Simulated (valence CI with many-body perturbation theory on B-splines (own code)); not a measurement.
**Ds XLVIII: calculated level list**

Method: valence CI with perturbative core correlation (CI+MBPT): three valence electrons over a frozen Dirac-Fock core [Kr] 4d10 4f14, a basis of 9 s, 9 p, 8 d, 6 f, 3 g, 1 h functions for each j, with the one-electron correlation potential Σ1 (screened to all orders), the two-electron term Σ2, the three-electron term Σ3, Breit, model QED; selected single and double excitations, second order for the rest, scaled by the run's own slope (own B-spline code, finite nucleus).

The last digits are not significant, and no measured levels were compared; by estimate large intervals hold to a few tenths of a per cent, small ones and those within an open d or f shell to about a per cent. The list stops below the first excitations out of the core. The start configuration was taken from a lighter ion of the sequence.

Levels 1 to 7 of 7, with energies above the lowest level, (5s^2 5p1/2) J=1/2. "Leading %" is the weight of the configuration and term that name the level; weights of strongly mixed levels are sums over their largest components and can fall short, so below about 35 % the name and the second component can differ from the true leading terms, or belong to a minority configuration. In the jj column 3d3/2^4 stands for four electrons in 3d with j = 3/2.

```
No.  Configuration  Term    J  E (cm⁻¹)  Leading %  Second component      g              Leading jj
  1         5s2 5p   2P°  1/2         0        100                    0.658      5s^2 5p1/2 (100 %)
  2         5s 5p2    4P  1/2    874700         49    32 % 5s 5p2 2S  2.061      5s 5p1/2^2 (100 %)
  3         5s2 5p   2P°  3/2   1956400        100                    1.329      5s^2 5p3/2 (100 %)
  4         5s 5p2    4P  3/2   2733300         88    10 % 5s 5p2 2D  1.627  5s 5p1/2 5p3/2 (100 %)
  5         5s 5p2    2D  5/2   2794600         64    36 % 5s 5p2 4P  1.337   5s 5p1/2 5p3/2 (99 %)
  6         5s 5p2    2D  3/2   2867500         58    38 % 5s 5p2 2P  1.023   5s 5p1/2 5p3/2 (98 %)
  7         5s 5p2    2P  1/2   2872600         68    31 % 5s 5p2 4P  1.297  5s 5p1/2 5p3/2 (100 %)
```

The ionisation energy to 5s2 1S_0 of the next ion comes out as 2182.7 eV. All 7 levels together are meant to be complete up to 2973800 cm⁻¹.

Run time: the run behind this took 81 s (wall time) on one thread of Arm Neoverse V1. The host was shared with other jobs, which can slow a run.
